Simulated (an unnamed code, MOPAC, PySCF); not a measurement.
Si29H35-CH3, neutral singlet in the gas phase. 

Cartesian coordinates (Å):
```xyz
68

C     -3.6378    -3.6441     1.0899
Si    -2.5568    -2.5636    -0.0499
Si    -3.8827    -1.2983    -1.5371
Si    -2.5311     0.1734    -2.7917
Si    -1.2738    -1.2876    -4.1520
Si     0.1870    -2.5375    -2.7848
Si    -1.2836    -3.8900    -1.5298
Si     1.5460    -1.1734    -1.4229
Si     2.9118     0.1898    -2.7790
Si     4.2672     1.6587    -1.5239
Si     2.9013     2.9090    -0.0611
Si     1.6505     4.2681    -1.5300
Si     0.1887     2.9057    -2.7856
Si     1.6619     1.6564    -4.1416
Si    -1.1741     1.5393    -1.4295
Si    -2.5449     2.8951    -0.0703
Si    -1.3005     4.2593     1.3992
Si     0.1683     2.9027     2.6530
Si    -1.2991     1.6479     4.0103
Si    -2.5385     0.1770     2.6437
Si    -3.9048     1.6405     1.3948
Si    -1.1789    -1.1790     1.2735
Si     0.1775    -2.5318     2.6500
Si     1.6415    -1.2849     4.0173
Si     2.8957     0.1826     2.6597
Si     4.2595    -1.2850     1.4125
Si     2.9024    -2.5370    -0.0572
Si     1.6485    -3.8969     1.4086
Si     1.5367     1.5440     1.2946
Si     0.1849     0.1852    -0.0688
H     -4.2957    -4.3061     0.4911
H     -4.2721    -3.0042     1.7360
H     -2.9980    -4.2744     1.7402
H     -4.5061    -2.2698    -2.5142
H     -5.0074    -0.5841    -0.8367
H     -3.3985     1.0592    -3.6569
H     -2.2435    -2.2613    -4.7801
H     -0.5561    -0.5710    -5.2623
H      1.0771    -3.4048    -3.6456
H     -2.2505    -4.5199    -2.5074
H     -0.5673    -5.0100    -0.8240
H      3.7816    -0.6941    -3.6437
H      5.3798     0.9460    -0.8057
H      4.8927     2.6320    -2.4958
H      3.7634     3.7756     0.8285
H      0.9328     5.3801    -0.8159
H      2.6243     4.8944    -2.5008
H     -0.6955     3.7709    -3.6545
H      0.9515     0.9415    -5.2577
H      2.6355     2.6311    -4.7621
H     -3.4117     3.7585    -0.9585
H     -2.2759     4.8803     2.3718
H     -0.5881     5.3751     0.6859
H      1.0502     3.7715     3.5207
H     -2.2770     2.6186     4.6304
H     -0.5859     0.9367     5.1270
H     -3.4043    -0.7110     3.5099
H     -5.0158     0.9225     0.6792
H     -4.5334     2.6123     2.3662
H     -0.7102    -3.3981     3.5161
H      0.9255    -0.5711     5.1305
H      2.6133    -2.2587     4.6422
H      3.7598     1.0690     3.5275
H      4.8813    -2.2563     2.3888
H      5.3747    -0.5709     0.7000
H      3.7704    -3.4035    -0.9411
H      0.9363    -5.0126     0.6946
H      2.6200    -4.5191     2.3844
```
Charge 0, multiplicity 1.

All levels are single points at this geometry (PBE-D3(BJ)/def2-SVP); Pople sets use spherical d functions. Orbital energies aren't observables, and empty levels follow the basis.

PM6 in MOPAC gives gap (eV) = 6.02.

Problem. Estimate the gap (eV) from each of these levels: B3LYP-D3(BJ)/def2-SVP in the unnamed code; CAM-B3LYP-D3(BJ)/def2-SVP in the unnamed code; PBE-D3(BJ)/def2-SVP in the unnamed code; HF/STO-3G in PySCF; AM1 in MOPAC; PM3 in MOPAC; PM7 in MOPAC.

Solution. 
| level | gap (eV) |
|---|---|
| B3LYP-D3(BJ)/def2-SVP in the unnamed code | 5.17 |
| CAM-B3LYP-D3(BJ)/def2-SVP in the unnamed code | 7.54 |
| PBE-D3(BJ)/def2-SVP in the unnamed code | 3.76 |
| HF/STO-3G in PySCF | 14.08 |
| AM1 in MOPAC | 7.80 |
| PM3 in MOPAC | 5.60 |
| PM7 in MOPAC | 8.70 |
